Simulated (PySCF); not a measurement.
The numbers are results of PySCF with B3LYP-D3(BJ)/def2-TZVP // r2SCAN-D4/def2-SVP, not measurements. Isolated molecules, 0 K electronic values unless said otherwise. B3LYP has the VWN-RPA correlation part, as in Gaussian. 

Reference species: [Hf(CH3)4] (neutral, multiplicity 1).

| Quantity | Result |
|---|---|
| mean distance from the central atom to its bonded neighbours | 2.218 Å |
| HOMO | -7.16 eV |
| HOMO–LUMO gap | 6.50 eV |
| charge on the central atom (Mulliken) | 1.42 e |

After one change: the mean distance from the central atom to its bonded neighbours goes up by 0.195 Å; the HOMO drops by 1.20 eV; the HOMO–LUMO gap falls by 0.36 eV; the charge on the central atom (Mulliken) falls by 0.28 e.

Question: What was changed between the two runs? The new species is one of these.
A. [Hf(CH3)2(Br)2]
B. [Hf(CH3)3(Br)]
C. [Hf(CH3)(Br)3]
D. [Hf(Br)4]

Answer: C, [Hf(CH3)(Br)3]
